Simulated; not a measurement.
Reactions of C2HF2N, SMILES `N#CC(F)F`.

Gas-phase electronic energies from the program, PBE0-D4/def2-TZVP geometries. CCSD(T)/CBS is the MP2 limit (def2-TZVPP, def2-QZVPP) plus CCSD(T) − MP2 in def2-TZVPP, frozen cores. This one scheme is used for every species, atoms too. DFT in def2-TZVPP. B3LYP here is the variant with VWN-RPA as its local correlation; programs differ in this. No spin–orbit coupling; open shells (•) take unrestricted orbitals. Spin–orbit coupling would lower the free atoms: a little for C, F. For Br, Ge outer-core shells are correlated without core-valence functions, so the limit isn't a true one: a few kJ/mol of doubt a bond, and 10 to 20 or more in all where bonds break to atoms. Scalar relativity is left out up to krypton. One conformer a species, not always the lowest.

```
                                                       reaction  CCSD/CBS(def2) (eV)  B3LYP-D4 (eV)  HF/CBS(def2) (eV)  PBE-D4 (eV)  CCSD(T)/CBS(def2) (eV)
            `N#CC(F)F` + disilane → `FC(F)[SiH2][SiH3]` + `C#N`                -0.17          -0.15              -0.04        -0.11                   -0.17
                                `N#CC(F)F` + H₂ → `N#CCF` + H–F                -1.01          -0.86              -0.96        -0.82                   -0.97
                           `N#CC(F)F` + HBr → `N#CC(F)Br` + H–F                 0.01           0.05               0.32         0.00                   -0.03
                                      `N#CC(F)F` → `FC1=C(F)N1`                 3.91           3.76               4.37         3.36                    3.84
                                   `N#CC(F)F` → `F[C]F` + `C#N`                 2.31           2.34               2.02         2.45                    2.30
                             `N#CC(F)F` → 2 C• + 2 F• + H• + N•                26.28          27.05              17.58        28.62                   26.99
                           `N#CC(F)F` + HCl → `FC(F)Cl` + `C#N`                 0.09           0.08               0.12         0.06                    0.07
   `N#CC(F)F` + `[SH][GeH3]` → `N#C[S][GeH3]` + difluoromethane                -0.15          -0.24              -0.10        -0.25                   -0.18
`N#CC(F)F` + `OC(F)[SiH3]` → `N#COC(F)[SiH3]` + difluoromethane                 0.52           0.41               0.39         0.42                    0.51
```

Largest T1 diagnostic: 0.017, for `F[C]F`.

Wall-clock times of runs on species here (2 to 11 atoms): PBE-D4/def2-TZVPP single point (18 runs), 0.1 to 3.2 s each on 2 to 4 threads; PBE0-D4/def2-TZVPP single point (18 runs), 0.05 to 3.7 s each on 2 to 4 threads; CCSD(T)/def2-QZVPP single point (7 runs), 0.15 to 17 s each on 2 threads, plus one NVIDIA H100 GPU for one of the runs; PBE0-D4/def2-TZVP relaxation (18 runs), 0.15 to 41 s each on 2 to 4 threads; MP2/def2-QZVPP single point (11 runs), 4.7 to 34 s each on 2 to 4 threads; PBE0-D4/def2-TZVP vibrational analysis (16 runs), 0.15 s to 2.2 min each on 2 to 4 threads. They ran on various AMD EPYC, Arm Neoverse and Intel Xeon processors (where recorded). Some hosts and some GPUs were shared, so the times are rough. The program was a development build.
